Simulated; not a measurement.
The input (input.yaml):

```yaml
crystal:
  periodic: [false, false, false]
  atoms:
    - { symbol: Ga, position_ang: [-0.228324, 1.169262, -0.206841] }
    - { symbol: Cl, position_ang: [2.327254, -1.204033, -0.80386] }
    - { symbol: H, position_ang: [0.568647, 2.083239, 0.773589] }
    - { symbol: H, position_ang: [-0.596429, 1.407266, -1.703046] }
    - { symbol: H, position_ang: [1.168893, -1.350659, -0.197199] }
    - { symbol: "N", position_ang: [-0.837488, -0.465939, 0.530814] }
    - { symbol: H, position_ang: [-1.55234, -1.02137, 0.072447] }
    - { symbol: H, position_ang: [-0.850114, -0.617766, 1.534096] }
basis:
  gaussian: { orbitals: def2-SVP }
hamiltonian:
  xc: pbe0
relax:
  f_tol: 0.03
  max_steps: 50
```

Command:

```bash
$ dft run input.yaml --threads 2 --pin off --max-ram 3072MiB --backend cpu --events-out ev --progress --plain --runs-dir out
```

Hardware: 2 threads of Intel(R) Xeon(R) 6975P-C (Granite Rapids), on a shared host.

Roughly how long does this run take, and how much memory?

18 s, with a peak of 0.19 GiB, for 14 ionic steps.
